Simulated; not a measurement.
Oligo(dimethylsilane): gap (eV) against size, from the program at r2SCAN-D4/def2-TZVP, gas phase, singlets. n counts repeat units. The structures are stationary points that may keep the symmetry of their start.

```json
{"species": "C[Si](C)(C)[Si](C)(C)[Si](C)(C)C", "geometry": "PBE-D4/def2-SVP", "n": "3", "1/n": "0.333", "gap (eV)": "5.56"}
{"species": "C[Si](C)(C)[Si](C)(C)[Si](C)(C)[Si](C)(C)C", "geometry": "PBE-D4/def2-SVP", "n": "4", "1/n": "0.250", "gap (eV)": "5.01"}
{"species": "C[Si](C)(C)[Si](C)(C)[Si](C)(C)[Si](C)(C)[Si](C)(C)C", "geometry": "PBE-D4/def2-SVP", "n": "5", "1/n": "0.200", "gap (eV)": "4.79"}
{"species": "C[Si](C)(C)[Si](C)(C)[Si](C)(C)[Si](C)(C)[Si](C)(C)[Si](C)(C)C", "geometry": "PBE-D4/def2-SVP", "n": "6", "1/n": "0.167", "gap (eV)": "4.75"}
```

Task: Fit a straight line in 1/n and predict the value for C20H60Si9 (n = 9, PBE-D4/def2-SVP geometry).

Result: With x = 1/n and y = gap (eV): mean x = 0.2375, mean y = 5.027; Σ(x − x̄)(y − ȳ) = 0.0791, Σ(x − x̄)² = 0.01565; slope b = 5.054, intercept a = ȳ − b·x̄ = 3.827. The residuals of the fitted rows reach 0.08. At x = 0.111 the line gives 3.827 + (5.054 × 0.111) = 4.39; the run gave 4.51, 0.12 more than the line. R² of the fitted rows is 0.96. The intercept, 3.827 eV, is the line's value for infinite size, a rough extrapolation from members this small. The gap is the Kohn–Sham HOMO–LUMO difference.

Run times: 15 timed runs behind this (inputs of 35 to 89 atoms) took 6 to 61 s of wall time each (median 17 s), on 2 to 6 threads of AMD EPYC 7R13 or Intel Xeon at 2.5 GHz, plus one NVIDIA H100 GPU for 12 of the runs. The hosts and some GPUs were shared with other jobs. The program was a development build.
